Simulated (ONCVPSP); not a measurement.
# I ONCV: all-electron and pseudo phase curves

```
Element                 : iodine
Generator               : ONCVPSP 4.0.1
Type                    : optimised norm-conserving Vanderbilt (ONCV)
Functional              : PBEsol
Relativity              : scalar-relativistic
Frozen core             : [Kr] 4d10
Valence charge          : 7
Reference configuration : 5s2 5p5
Partial waves           : 5s: rc 1.50 bohr, ncon 4, nbas 7, qcut 4.4 1/bohr, 2 projectors, debl 3 Ha; 5p: rc 1.95 bohr, ncon 4, nbas 7, qcut 3.3 1/bohr, 1 projector; d scattering state at 0.42 Ha: rc 2.10 bohr, ncon 5, nbas 9, qcut 4.9 1/bohr, 2 projectors, debl 3.1 Ha
Local potential         : polynomial inside 1.05 bohr (lpopt 3, dvloc0 3 Ha)
Core correction         : Teter function fitted to the true core (icmod 2), fcfact 0.25
```

The phase is arctan(r·R′/R) of the radial function R(r), unwrapped; energies in Ha, scanned from -2 to 5 Ha. A pole is an energy at which the radial function vanishes at the test radius. The pseudo phase is shifted by a multiple of π to meet the all-electron one at the reference energy, and phase errors are pseudo minus all-electron; the curves can meet again beyond the range given. Levels narrower than the energy grid can be missing from the lists of poles.

**Question.** For each channel, where are the poles, and over which energies does the pseudopotential scatter like the atom?

**Answer.**

```
channel  radius (bohr)  reference energy (Ha)  poles, all-electron  poles, pseudo  unbroken range about the reference energy with phases within 0.05 rad  phase error 1 Ha above the reference energy (rad)
      s           1.53                  -0.64                 4.52           4.55                                                        the whole range                                             +0.001
      p           1.97                  -0.26                 2.02           2.24                                                            -0.7 to 4.2                                             +0.023
      d           2.13                   0.42          -1.79, 2.90     2.86, 4.81                                                            -1.1 to 4.2                                             -0.010
```

Note: ghosts flagged at negative energy: s at -106.8 eV; GHOST(+) flagged for d at 128.9 eV. A true bound ghost makes a file unfit for plane-wave use.

Phases in the s channel:

| E (Ha) | all-electron | pseudo |
| --- | --- | --- |
| -1.98 | 0.802 | 0.812 |
| -1.80 | 0.713 | 0.721 |
| -1.62 | 0.604 | 0.610 |
| -1.44 | 0.472 | 0.476 |
| -1.26 | 0.313 | 0.315 |
| -1.08 | 0.129 | 0.130 |
| -0.90 | -0.072 | -0.072 |
| -0.72 | -0.276 | -0.275 |
| -0.54 | -0.466 | -0.466 |
| -0.36 | -0.633 | -0.633 |
| -0.18 | -0.774 | -0.774 |
| 0.00 | -0.890 | -0.890 |
| 0.18 | -0.985 | -0.985 |
| 0.36 | -1.063 | -1.062 |
| 0.54 | -1.127 | -1.127 |
| 0.72 | -1.181 | -1.181 |
| 0.90 | -1.227 | -1.227 |
| 1.08 | -1.266 | -1.266 |
| 1.26 | -1.300 | -1.300 |
| 1.44 | -1.330 | -1.329 |
| 1.62 | -1.356 | -1.355 |
| 1.80 | -1.379 | -1.379 |
| 1.98 | -1.399 | -1.399 |
| 2.16 | -1.418 | -1.418 |
| 2.34 | -1.435 | -1.435 |
| 2.52 | -1.451 | -1.451 |
| 2.70 | -1.465 | -1.465 |
| 2.88 | -1.478 | -1.478 |
| 3.06 | -1.491 | -1.491 |
| 3.24 | -1.502 | -1.502 |
| 3.42 | -1.513 | -1.513 |
| 3.60 | -1.524 | -1.524 |
| 3.78 | -1.534 | -1.533 |
| 3.96 | -1.543 | -1.543 |
| 4.14 | -1.552 | -1.552 |
| 4.32 | -1.561 | -1.560 |
| 4.50 | -1.570 | -1.569 |
| 4.68 | -1.578 | -1.577 |
| 4.86 | -1.587 | -1.585 |

The ONCVPSP run behind this needed 3.9 s on one thread (processor not recorded).
